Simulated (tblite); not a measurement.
Compound: C5H10OSi.
Atom-mapped SMILES: `[SiH3:1][O:2][CH2:3][C@:4]12[CH2:5][C@H:6]1[CH2:7]2` (hydrogens: H8, H9, H10 on Si1; H11, H12 on C3; H13, H14 on C5; H15 on C6; H16, H17 on C7)

Cartesian coordinates in Å at the GFN2-xTB level; atoms count from 1:
```xyz
17
C5H10OSi angstrom
Si     3.0614    0.4070   -0.5568
O      1.5037   -0.0281   -0.5670
C      0.4066    0.5744    0.0623
C     -0.8300   -0.1958   -0.2229
C     -1.8665   -0.0631   -1.2974
C     -2.2628   -0.0590    0.1456
C     -1.5162   -1.2992    0.5245
H      3.6068    0.4100    0.8059
H      3.6014   -0.6443   -1.4002
H      3.2383    1.7582   -1.1021
H      0.2985    1.6058   -0.3029
H      0.5838    0.6109    1.1468
H     -1.9108    0.8761   -1.8353
H     -2.1077   -0.9267   -1.9067
H     -2.8176    0.6452    0.7267
H     -1.7415   -2.2258    0.0091
H     -1.2544   -1.4335    1.5668
```

All values are computed: GFN2-xTB (tblite) harmonic vibrations without scaling, gas phase. Against measured fundamentals such values can be off by several per cent, at times by over 20. Modes of hydrogen on silicon can be 10 to 20 % off. One conformer, not necessarily the lowest.

Harmonic wavenumbers (cm⁻¹): 31.0, 62.5, 110.9, 162.5, 227.2, 305.6, 349.7, 459.8, 602.2, 625.6, 744.2, 752.4, 796.0, 803.4, 837.7, 850.4, 872.3, 924.1, 927.2, 940.7, 961.8, 1043.2, 1071.8, 1074.0, 1095.9, 1120.6, 1129.7, 1192.5, 1236.3, 1313.4, 1337.9, 1446.4, 1463.8, 1468.3, 1564.1, 2198.9, 2234.6, 2359.8, 2861.2, 2882.8, 3022.0, 3024.1, 3057.4, 3060.0, 3179.4.

A = 7039, B = 961.0, C = 926.3 MHz; mass 114.050 u (most abundant isotopes); point group Cs, symmetry number 1.

Task: Zero-point energy?

Result: ½Σν̃ = 28893 cm⁻¹ = 345.63 kJ/mol.

Task: Give the ideal-gas entropy at 273.15 K and 1 bar in the rigid-rotor, harmonic-oscillator model (classical rotation).

Result: Translation 166.11, rotation 117.44, vibration 93.62: S = 377.2 J/(mol K).

Task: And Cp and H(273.15 K) − H(0)?

Result: Cp = 128.24 J/(mol K), of which vibrations give 94.98 (their classical limit is 45 R = 374.2); H(273.15 K) − H(0) = 21.89 kJ/mol without the zero-point energy, 12.81 from vibrations.

Task: How do the functions run with temperature in this model?

Result: 
| T (K) | S (J/(mol K)) | Cp (J/(mol K)) | H − H(0) (kJ/mol) | G − H(0) (kJ/mol) | ln q(vib) |
| --- | --- | --- | --- | --- | --- |
| 150 | 315.9 | 83.1 | 9.04 | -38.35 | 3.05 |
| 250 | 366.2 | 118.7 | 19.03 | -72.52 | 5.14 |
| 298.15 | 388.8 | 138.7 | 25.23 | -90.71 | 6.14 |
| 400 | 435.4 | 179.2 | 41.46 | -132.69 | 8.27 |
| 600 | 520.4 | 240.3 | 83.83 | -228.43 | 12.54 |
| 900 | 629.6 | 297.1 | 165.20 | -401.48 | 18.78 |

q(vib) and H(0) count from the zero-point level.

Task: Which modes carry the vibrational entropy at 273.15 K?

Result: 31.0 cm⁻¹: 23.39; 62.5 cm⁻¹: 17.59; 110.9 cm⁻¹: 12.90; 162.5 cm⁻¹: 9.86; 227.2 cm⁻¹: 7.30; 305.6 cm⁻¹: 5.20 J/(mol K); the other 39 give 17.38 together.

Task: Blend soft modes into free rotors: weight 1/[1 + (100 cm⁻¹/ν̃)⁴] for the oscillator and the rest for a rotor with moment μB/(μ + B), μ = h/(8π²ν), B = 10⁻⁴⁴ kg m². What vibrational entropy results?

Result: 82.56 J/(mol K) in place of 93.62, which changes −T·S at 273.15 K by +3.02 kJ/mol.

Task: What must be added to the electronic energy to get the Gibbs energy at 273.15 K and 1 bar?

Result: ZPE + [H(273.15 K) − H(0)] − T·S = 345.63 + 21.89 − 103.02 = 264.50 kJ/mol.

Hindered rotation and anharmonicity are outside this model. Other conformers, if any are populated, would add a mixing term that is left out.

Time and hardware: the GFN2-xTB harmonic vibrations run behind this (17 atoms in its input) took 0.86 s of wall time on one thread of Arm Neoverse N1. The host was shared with other jobs, which can slow a run.
